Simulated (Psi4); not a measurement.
Input for Psi4:
```
memory 2 GB

molecule mol {
-1 1
S    -0.000000   -0.000000   -0.078636
H     0.000000    0.000000    1.258176
}

set {
  basis aug-cc-pvdz
  reference rks
}

energy('b3lyp')
print_variables()
```

Problem. Give the total energy at the level B3LYP/aug-cc-pVDZ in Psi4.

Solution. -398.8533 Eh

Problem. Predict the nuclear repulsion energy, which depends only on the nuclear charges and the geometry.

Solution. 6.3336 Eh

Problem. Give the number of basis functions at the level B3LYP/aug-cc-pVDZ.

Solution. 36
